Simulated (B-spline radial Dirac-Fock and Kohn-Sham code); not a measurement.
**Photoemission from Og at 2560 eV, detector at θ = 30°, φ = 0°**

System: the free oganesson atom in the configuration [Rn] 5f14 6d10 7s2 7p6 (predicted ground configuration). Calculated with a radial finite-basis atomic code, using Dirac-Hartree-Slater photoionisation with a Latter tail; cross sections with all multipoles, angular parameters from the dipole term and its interference with E2. Thresholds are orbital energies of the model. For linearly polarised light dσ/dΩ = σ/(4π) [1 + β P₂(cos θ) + (δ + γ cos²θ) sin θ cos φ], with θ from the polarisation vector and φ the angle between the beam and the projection of the electron momentum on the plane normal to the polarisation. The dipole factor is 1 + βP₂ and the non-dipole term is the rest of the bracket. Open shells are filled statistically over j.

Input of the calculation (task.json; shells as n, l, electrons):

```json
{"items": [{
  "Z": 118,
  "q": 0,
  "cfg": [[1, 0, 2], [2, 0, 2], [2, 1, 6], [3, 0, 2], [3, 1, 6], [3, 2, 10], [4, 0, 2], [4, 1, 6], [4, 2, 10], [4, 3, 14], [5, 0, 2], [5, 1, 6], [5, 2, 10], [5, 3, 14], [6, 0, 2], [6, 1, 6], [6, 2, 10], [7, 0, 2], [7, 1, 6]],
  "A": 295,
  "rrms": 6.1352,
  "do": "xps",
  "hv": [57.5, 59.7, 60, 86.1, 100, 130.0, 144.0, 176.0, 194.0, 216.0, 218.0, 293.0, 400, 482.0, 532.0, 751.0, 1150.0, 1486.9, 2020.0, 2560.0, 2690.0, 2984.4, 5830.0, 6000, 7460.0, 8500.0, 9251.7, 11300.0, 12000, 13500.0]
}]}
```

Command: `python xray2_run.py task.json out`

```
subshell  threshold (eV)  σ (kb)      β      γ       δ  dipole factor  non-dipole term  dσ/dΩ (kb/sr)
   4p3/2          2441.7    73.0  -0.40  -0.29   0.299          0.752           +0.040           4.60
   4d3/2          2031.9     110   0.03   0.06   0.225          1.016           +0.137           10.1
   4d5/2          1871.0     174   0.65   0.28   0.113          1.405           +0.161           21.6
   4f5/2          1334.6     261   0.79  -0.12   0.021          1.494           -0.035           30.3
   4f7/2          1286.1     325   0.85  -0.12   0.028          1.530           -0.031           38.8
      5s          1046.9    6.37   0.07   0.73   0.027          1.043           +0.288          0.675
   5p1/2           927.8    3.18   0.18   1.42  -0.076          1.115           +0.494          0.407
   5p3/2           610.0    26.3   0.80   0.43   0.009          1.497           +0.167           3.48
   5d3/2           431.2    32.1   0.73   0.14   0.001          1.459           +0.054           3.87
   5d5/2           387.9    48.1   1.29   0.08  -0.002          1.808           +0.029           7.04
   5f5/2           172.1    43.3   1.11   0.04   0.042          1.692           +0.037           5.96
   5f7/2           161.8    53.9   1.12   0.05   0.047          1.703           +0.042           7.48
      6s           229.4    1.94   0.26   0.86   0.017          1.166           +0.331          0.231
   6p1/2           181.9    1.01   0.49   1.54  -0.105          1.308           +0.526          0.148
   6p3/2           104.3    6.43   0.91   0.39  -0.008          1.571           +0.143          0.877
   6d3/2           45.33    5.79   0.84   0.11  -0.007          1.526           +0.037          0.720
   6d5/2           37.85    8.21   1.37   0.04  -0.004          1.856           +0.014           1.22
      7s           30.85   0.375   0.31   0.88   0.015          1.192           +0.337         0.0456
   7p1/2           17.89   0.162   0.56   1.53  -0.107          1.349           +0.521         0.0241
   7p3/2            7.63   0.693   0.93   0.38  -0.010          1.584           +0.139         0.0950
```
